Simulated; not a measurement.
Species: the potassium ion K+. Configuration: [Ne] 3s2 3p5 3d1 (not the ground configuration).

All-electron calculation, scalar-relativistic Kohn-Sham, HCTH/407, spin-unpolarised, spherical densities, finite nucleus; Fermi nuclear charge, rms radius 3.4349 fm. Program: a radial shooting solver on a logarithmic mesh with Libxc functionals.

Energy parts (Ry):
part                       energy
total                 -1202.88998
kinetic                1209.70578
electron-nucleus      -2849.42093
Hartree                 503.59324
exchange-correlation    -66.76808

Orbitals (lengths in bohr, moments of r in powers of bohr; <r^-3> diverges for s and p1/2):
orbital,occ.,eigenvalue (Ry),<1/r>,<r^-3>
1s,2,-259.6552,18.70,-
2s,2,-26.92719,3.808,-
2p,6,-21.57962,3.711,155.7
3s,2,-3.33958,1.114,-
3p,5,-2.09873,0.9845,15.23
4s,0,-0.57284,0.3181,-
3d,1,-0.44345,0.5579,0.5917
4p,0,-0.39207,0.2600,1.095

The highest occupied level is 3d at -6.034 eV. The configuration is held as typed, so some empty levels lie below it. Summed over all electrons, <r^2> = 24.74 bohr^2, which gives a Langevin (diamagnetic) susceptibility term of -19.6 x 10^-6 cm^3/mol. The density falls to 0.001 e/bohr^3 at r = 3.69 bohr. The electron density at the nucleus is 5193 e/bohr^3 (large components only).

The calculation behind this needed 0.17 s (wall time) on one thread (processor not recorded).
